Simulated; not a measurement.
## Nudged elastic band run: BFH4O2

Input:

```yaml
crystal:
  periodic: [false, false, false]
  atoms:
    - { symbol: B, position_ang: [-0.148836, -0.667381, -0.129404] }
    - { symbol: O, position_ang: [0.021122, -0.348414, 1.18013] }
    - { symbol: H, position_ang: [-0.809371, -0.212947, 1.650854] }
    - { symbol: O, position_ang: [0.899664, -0.90474, -0.93961] }
    - { symbol: H, position_ang: [1.746999, -0.826008, -0.486382] }
    - { symbol: F, position_ang: [-1.374331, -0.750885, -0.642268] }
    - { symbol: H, position_ang: [0.212923, 2.900042, 1.419396] }
    - { symbol: H, position_ang: [0.26243, 2.139233, 1.367984] }
basis:
  gaussian: { orbitals: def2-SVP }
hamiltonian:
  xc: cam_b3lyp
  dispersion: d4
neb:
  order_check: false
  images: 5
  f_tol: 0.05
  max_iterations: 60
  final_atoms:
    - { symbol: B, position_ang: [0.04744116, 0.35835947, -0.3717913] }
    - { symbol: O, position_ang: [0.0456711, 0.11810065, 1.8291885] }
    - { symbol: H, position_ang: [-0.90512615, 0.00609057, 1.96663929] }
    - { symbol: O, position_ang: [1.25384163, -0.14538895, -0.70302267] }
    - { symbol: H, position_ang: [1.24933272, -1.1091616, -0.75803192] }
    - { symbol: F, position_ang: [-1.04658359, -0.42604854, -0.43857429] }
    - { symbol: H, position_ang: [-0.09513203, 1.55416816, -0.32943737] }
    - { symbol: H, position_ang: [0.26115515, 0.97278024, 2.22572975] }
  initial_path:
    images:
      - { positions_ang: [[-0.148836, -0.667381, -0.129404], [0.021122, -0.348414, 1.18013], [-0.809371, -0.212947, 1.650854], [0.899664, -0.90474, -0.93961], [1.746999, -0.826008, -0.486382], [-1.374331, -0.750885, -0.642268], [0.212923, 2.900042, 1.419396], [0.26243, 2.139233, 1.367984]] }
      - { positions_ang: [[-0.10033189, -0.45840938, -0.0799855], [0.02019869, -0.19066963, 1.37706637], [-0.83411405, -0.18633864, 1.81558701], [1.00274895, -0.63448538, -0.85950048], [1.6706046, -0.90168765, -0.58033046], [-1.3010168, -0.53870167, -0.63581876], [0.15956886, 2.40350453, 1.06399936], [0.19294164, 1.83568781, 1.31968246]] }
      - { positions_ang: [[-0.05182779, -0.24943776, -0.03056699], [0.01927538, -0.03292525, 1.57400274], [-0.85885711, -0.15973028, 1.98032001], [1.1058339, -0.36423077, -0.77939097], [1.59421021, -0.97736729, -0.67427892], [-1.2277026, -0.32651833, -0.62936951], [0.10621473, 1.90696706, 0.70860272], [0.12345328, 1.53214262, 1.27138093]] }
      - { positions_ang: [[-0.00332368, -0.04046613, 0.01885151], [0.01835207, 0.12481912, 1.77093911], [-0.88360016, -0.13312191, 2.14505302], [1.20891884, -0.09397615, -0.69928145], [1.51781581, -1.05304694, -0.76822738], [-1.1543884, -0.114335, -0.62292027], [0.05286059, 1.41042959, 0.35320608], [0.05396492, 1.22859743, 1.22307939]] }
      - { positions_ang: [[0.01359793, 0.09247573, -0.11136276], [0.02745841, 0.12257963, 1.79035557], [-0.89077549, -0.08671775, 2.08558177], [1.22389311, -0.11111375, -0.70052852], [1.42832145, -1.07175183, -0.7648289], [-1.11845346, -0.21823951, -0.56147161], [0.00352972, 1.45834244, 0.12565826], [0.12302833, 1.14332503, 1.55729618]] }
      - { positions_ang: [[0.03051955, 0.2254176, -0.24157703], [0.03656476, 0.12034014, 1.80977204], [-0.89795082, -0.04031359, 2.02611053], [1.23886737, -0.12825135, -0.7017756], [1.33882708, -1.09045672, -0.76143041], [-1.08251853, -0.32214403, -0.50002295], [-0.04580116, 1.5062553, -0.10188955], [0.19209174, 1.05805263, 1.89151297]] }
      - { positions_ang: [[0.04744116, 0.35835947, -0.3717913], [0.0456711, 0.11810065, 1.8291885], [-0.90512615, 0.00609057, 1.96663929], [1.25384163, -0.14538895, -0.70302267], [1.24933272, -1.1091616, -0.75803192], [-1.04658359, -0.42604854, -0.43857429], [-0.09513203, 1.55416816, -0.32943737], [0.26115515, 0.97278024, 2.22572975]] }
```

Run as:

```bash
$ dft run input.yaml --threads 2 --pin off --max-ram 3072MiB --backend cpu --events-out ev --progress --plain --runs-dir out
```

Output, in part (warnings, iteration lines, the closing report on the highest movable image, with atoms numbered from 0):

```
NEB end point (image 0): max|allowed force component| = 2.773e-2 eV/Å (the criterion of neb.relax_end_points is 1.000e-2)
NEB end point (image 6): max|allowed force component| = 2.079e-2 eV/Å (the criterion of neb.relax_end_points is 1.000e-2)
NEB iter   1: max|band force component| = 1.860e1 eV/Å  barrier→ = 3.7610 eV  barrier← = 2.7443 eV  Δτ_max = 0.2000 Å  (182 SCF iters)
NEB iter   2: max|band force component| = 2.946e0 eV/Å  barrier→ = 2.6059 eV  barrier← = 1.5891 eV  Δτ_max = 0.2000 Å  (176 SCF iters)
NEB iter   3: max|band force component| = 2.333e0 eV/Å  barrier→ = 2.0908 eV  barrier← = 1.0740 eV  Δτ_max = 0.1004 Å  (148 SCF iters)
NEB iter   4: max|band force component| = 2.455e0 eV/Å  barrier→ = 2.1322 eV  barrier← = 1.1155 eV  Δτ_max = 0.0498 Å  (143 SCF iters)
NEB iter   5: max|band force component| = 1.183e0 eV/Å  barrier→ = 2.0685 eV  barrier← = 1.0517 eV  Δτ_max = 0.0497 Å  (143 SCF iters)
NEB iter   6: max|band force component| = 1.125e0 eV/Å  barrier→ = 2.0155 eV  barrier← = 0.9987 eV  Δτ_max = 0.0499 Å  (145 SCF iters)
NEB iter   7: max|band force component| = 6.507e-1 eV/Å  barrier→ = 1.9643 eV  barrier← = 0.9475 eV  Δτ_max = 0.0500 Å  (147 SCF iters)
NEB iter   8: max|band force component| = 7.561e-1 eV/Å  barrier→ = 1.8908 eV  barrier← = 0.8740 eV  Δτ_max = 0.0501 Å  (140 SCF iters)
NEB iter   9: max|band force component| = 7.426e-1 eV/Å  barrier→ = 1.7605 eV  barrier← = 0.7438 eV  Δτ_max = 0.0946 Å  (148 SCF iters)
NEB iter  10: max|band force component| = 7.874e-1 eV/Å  barrier→ = 1.5588 eV  barrier← = 0.5420 eV  Δτ_max = 0.0487 Å  (148 SCF iters)
NEB iter  11: max|band force component| = 6.672e-1 eV/Å  barrier→ = 1.4972 eV  barrier← = 0.4804 eV  Δτ_max = 0.0962 Å  (147 SCF iters)
NEB iter  12: max|band force component| = 6.141e-1 eV/Å  barrier→ = 1.4021 eV  barrier← = 0.3853 eV  CI = image 4  Δτ_max = 0.0959 Å  (137 SCF iters)
NEB iter  13: max|band force component| = 1.227e0 eV/Å  barrier→ = 1.5244 eV  barrier← = 0.5076 eV  CI = image 4  Δτ_max = 0.0969 Å  (147 SCF iters)
NEB iter  14: max|band force component| = 1.252e0 eV/Å  barrier→ = 1.4424 eV  barrier← = 0.4256 eV  CI = image 4  Δτ_max = 0.1912 Å  (141 SCF iters)
NEB iter  15: max|band force component| = 1.263e0 eV/Å  barrier→ = 1.4395 eV  barrier← = 0.4227 eV  CI = image 4  Δτ_max = 0.1944 Å  (149 SCF iters)
NEB iter  16: max|band force component| = 1.770e0 eV/Å  barrier→ = 1.5747 eV  barrier← = 0.5580 eV  CI = image 4  Δτ_max = 0.1965 Å  (151 SCF iters)
NEB iter  17: max|band force component| = 2.044e0 eV/Å  barrier→ = 1.7341 eV  barrier← = 0.7174 eV  CI = image 4  Δτ_max = 0.1958 Å  (150 SCF iters)
NEB iter  18: max|band force component| = 2.187e0 eV/Å  barrier→ = 1.9390 eV  barrier← = 0.9223 eV  CI = image 4  Δτ_max = 0.2000 Å  (154 SCF iters)
NEB iter  19: max|band force component| = 1.957e0 eV/Å  barrier→ = 2.1036 eV  barrier← = 1.0869 eV  CI = image 4  Δτ_max = 0.1980 Å  (154 SCF iters)
NEB iter  20: max|band force component| = 1.389e0 eV/Å  barrier→ = 2.1416 eV  barrier← = 1.1248 eV  CI = image 4  Δτ_max = 0.1979 Å  (154 SCF iters)
NEB iter  21: max|band force component| = 7.404e-1 eV/Å  barrier→ = 2.1570 eV  barrier← = 1.1402 eV  CI = image 4  Δτ_max = 0.2000 Å  (150 SCF iters)
NEB iter  22: max|band force component| = 5.115e-1 eV/Å  barrier→ = 2.1628 eV  barrier← = 1.1460 eV  CI = image 4  Δτ_max = 0.1172 Å  (142 SCF iters)
NEB iter  23: max|band force component| = 5.392e-1 eV/Å  barrier→ = 2.1908 eV  barrier← = 1.1740 eV  CI = image 4  Δτ_max = 0.0601 Å  (147 SCF iters)
NEB iter  24: max|band force component| = 3.523e-1 eV/Å  barrier→ = 2.1605 eV  barrier← = 1.1438 eV  CI = image 4  Δτ_max = 0.0593 Å  (148 SCF iters)
NEB iter  25: max|band force component| = 3.068e-1 eV/Å  barrier→ = 2.1566 eV  barrier← = 1.1399 eV  CI = image 4  Δτ_max = 0.0384 Å  (137 SCF iters)
NEB iter  26: max|band force component| = 1.707e-1 eV/Å  barrier→ = 2.1521 eV  barrier← = 1.1354 eV  CI = image 4  Δτ_max = 0.0408 Å  (149 SCF iters)
NEB iter  27: max|band force component| = 2.228e-1 eV/Å  barrier→ = 2.1441 eV  barrier← = 1.1273 eV  CI = image 4  Δτ_max = 0.0594 Å  (143 SCF iters)
NEB iter  28: max|band force component| = 1.972e-1 eV/Å  barrier→ = 2.1435 eV  barrier← = 1.1267 eV  CI = image 4  Δτ_max = 0.0594 Å  (141 SCF iters)
NEB iter  29: max|band force component| = 2.120e-1 eV/Å  barrier→ = 2.1520 eV  barrier← = 1.1352 eV  CI = image 4  Δτ_max = 0.0298 Å  (141 SCF iters)
NEB iter  30: max|band force component| = 1.816e-1 eV/Å  barrier→ = 2.1501 eV  barrier← = 1.1334 eV  CI = image 4  Δτ_max = 0.0297 Å  (135 SCF iters)
NEB iter  31: max|band force component| = 1.403e-1 eV/Å  barrier→ = 2.1475 eV  barrier← = 1.1307 eV  CI = image 4  Δτ_max = 0.0297 Å  (142 SCF iters)
NEB iter  32: max|band force component| = 1.234e-1 eV/Å  barrier→ = 2.1465 eV  barrier← = 1.1297 eV  CI = image 4  Δτ_max = 0.0297 Å  (134 SCF iters)
NEB iter  33: max|band force component| = 1.110e-1 eV/Å  barrier→ = 2.1466 eV  barrier← = 1.1298 eV  CI = image 4  Δτ_max = 0.0297 Å  (136 SCF iters)
NEB iter  34: max|band force component| = 1.034e-1 eV/Å  barrier→ = 2.1479 eV  barrier← = 1.1311 eV  CI = image 4  Δτ_max = 0.0297 Å  (136 SCF iters)
NEB iter  35: max|band force component| = 1.015e-1 eV/Å  barrier→ = 2.1503 eV  barrier← = 1.1335 eV  CI = image 4  Δτ_max = 0.0296 Å  (138 SCF iters)
NEB iter  36: max|band force component| = 1.190e-1 eV/Å  barrier→ = 2.1505 eV  barrier← = 1.1338 eV  CI = image 4  Δτ_max = 0.0593 Å  (144 SCF iters)
NEB iter  37: max|band force component| = 1.689e-1 eV/Å  barrier→ = 2.1457 eV  barrier← = 1.1290 eV  CI = image 4  Δτ_max = 0.0296 Å  (151 SCF iters)
NEB iter  38: max|band force component| = 1.619e-1 eV/Å  barrier→ = 2.1447 eV  barrier← = 1.1279 eV  CI = image 4  Δτ_max = 0.0296 Å  (149 SCF iters)
NEB iter  39: max|band force component| = 1.461e-1 eV/Å  barrier→ = 2.1453 eV  barrier← = 1.1285 eV  CI = image 4  Δτ_max = 0.0593 Å  (140 SCF iters)
NEB iter  40: max|band force component| = 6.050e-1 eV/Å  barrier→ = 2.1483 eV  barrier← = 1.1316 eV  CI = image 4  Δτ_max = 0.0297 Å  (150 SCF iters)
NEB iter  41: max|band force component| = 2.119e-1 eV/Å  barrier→ = 2.1506 eV  barrier← = 1.1338 eV  CI = image 4  Δτ_max = 0.0591 Å  (152 SCF iters)
NEB iter  42: max|band force component| = 1.987e-1 eV/Å  barrier→ = 2.1484 eV  barrier← = 1.1316 eV  CI = image 4  Δτ_max = 0.0591 Å  (143 SCF iters)
NEB iter  43: max|band force component| = 2.286e-1 eV/Å  barrier→ = 2.1480 eV  barrier← = 1.1313 eV  CI = image 4  Δτ_max = 0.1190 Å  (147 SCF iters)
NEB iter  44: max|band force component| = 2.611e-1 eV/Å  barrier→ = 2.1480 eV  barrier← = 1.1312 eV  CI = image 4  Δτ_max = 0.1171 Å  (132 SCF iters)
NEB iter  45: max|band force component| = 4.191e-1 eV/Å  barrier→ = 2.1480 eV  barrier← = 1.1312 eV  CI = image 4  Δτ_max = 0.0590 Å  (141 SCF iters)
NEB iter  46: max|band force component| = 5.694e-1 eV/Å  barrier→ = 2.1480 eV  barrier← = 1.1312 eV  CI = image 4  Δτ_max = 0.0296 Å  (134 SCF iters)
NEB iter  47: max|band force component| = 2.927e-1 eV/Å  barrier→ = 2.1480 eV  barrier← = 1.1312 eV  CI = image 4  Δτ_max = 0.0588 Å  (137 SCF iters)
NEB iter  48: max|band force component| = 1.856e-1 eV/Å  barrier→ = 2.1480 eV  barrier← = 1.1312 eV  CI = image 4  Δτ_max = 0.1145 Å  (132 SCF iters)
NEB iter  49: max|band force component| = 6.748e-2 eV/Å  barrier→ = 2.1479 eV  barrier← = 1.1312 eV  CI = image 4  Δτ_max = 0.1858 Å  (133 SCF iters)
NEB iter  50: max|band force component| = 1.001e-1 eV/Å  barrier→ = 2.1480 eV  barrier← = 1.1313 eV  CI = image 4  Δτ_max = 0.0970 Å  (144 SCF iters)
NEB iter  51: max|band force component| = 9.215e-2 eV/Å  barrier→ = 2.1481 eV  barrier← = 1.1313 eV  CI = image 4  Δτ_max = 0.0711 Å  (130 SCF iters)
NEB iter  52: max|band force component| = 6.638e-2 eV/Å  barrier→ = 2.1479 eV  barrier← = 1.1312 eV  CI = image 4  Δτ_max = 0.0452 Å  (130 SCF iters)
NEB iter  53: max|band force component| = 8.402e-2 eV/Å  barrier→ = 2.1480 eV  barrier← = 1.1312 eV  CI = image 4  Δτ_max = 0.0058 Å  (138 SCF iters)
NEB iter  54: max|band force component| = 2.826e-2 eV/Å  barrier→ = 2.1480 eV  barrier← = 1.1313 eV  CI = image 4  Δτ_max = 0.0000 Å  (248 SCF iters)
Total energy: -7546.11588432 eV, -277.3146438077 hartree
Atom 0 at     0.113732     0.138678     0.173240 Å, force     0.008911    -0.013125     0.002242 eV/Å
Atom 1 at    -0.122280    -0.116787     1.677680 Å, force    -0.001611    -0.013512    -0.000151 eV/Å
Atom 2 at    -1.071691    -0.242100     1.830026 Å, force     0.000318    -0.001528    -0.000200 eV/Å
Atom 3 at     1.223115    -0.511658    -0.290323 Å, force    -0.022077     0.007449     0.005221 eV/Å
Atom 4 at     1.241008    -0.576462    -1.250703 Å, force     0.005487     0.003093     0.001316 eV/Å
Atom 5 at    -1.051238     0.095465    -0.523532 Å, force     0.002240     0.000172     0.001863 eV/Å
Atom 6 at     0.366719     1.507409     0.439375 Å, force     0.000821     0.002115     0.003214 eV/Å
Atom 7 at     0.111236     1.034355     1.364937 Å, force     0.005912     0.015337    -0.013504 eV/Å
Dipole moment:    -0.236169     0.115479     0.069279 e Å
```

It converged. Neighbouring images differ by up to 2.1 eV, so the band resolves the path poorly. A vibrational analysis at the climbing image gives one clearly imaginary mode, 1470i cm⁻¹: a first-order saddle point. The orbitals stay closed-shell, which can raise the energy where a bond breaks towards radicals; this wasn't checked here.

Final band (atoms are numbered from 1 in the order of the input):

```json
{"image": "0", "path coordinate (Å)": "0.00", "energy (eV)": "0.00", "B1–O2 (Å)": "1.36", "H7–H8 (Å)": "0.76", "B1–H7 (Å)": "3.91"}
{"image": "1", "path coordinate (Å)": "1.48", "energy (eV)": "0.02", "B1–O2 (Å)": "1.36", "H7–H8 (Å)": "0.76", "B1–H7 (Å)": "3.50"}
{"image": "2", "path coordinate (Å)": "2.97", "energy (eV)": "0.04", "B1–O2 (Å)": "1.35", "H7–H8 (Å)": "0.76", "B1–H7 (Å)": "3.39"}
{"image": "3", "path coordinate (Å)": "4.45", "energy (eV)": "0.06", "B1–O2 (Å)": "1.35", "H7–H8 (Å)": "0.76", "B1–H7 (Å)": "2.87"}
{"image": "4", "path coordinate (Å)": "5.93", "energy (eV)": "2.15", "B1–O2 (Å)": "1.54", "H7–H8 (Å)": "1.07", "B1–H7 (Å)": "1.42"}
{"image": "5", "path coordinate (Å)": "7.34", "energy (eV)": "1.07", "B1–O2 (Å)": "2.04", "H7–H8 (Å)": "2.26", "B1–H7 (Å)": "1.22"}
{"image": "6", "path coordinate (Å)": "8.75", "energy (eV)": "1.02", "B1–O2 (Å)": "2.21", "H7–H8 (Å)": "2.64", "B1–H7 (Å)": "1.21"}
```

Run time: 3.2 min on 2 threads of Intel(R) Xeon(R) 6975P-C (Granite Rapids), on a shared host, peak memory 0.17 GiB.
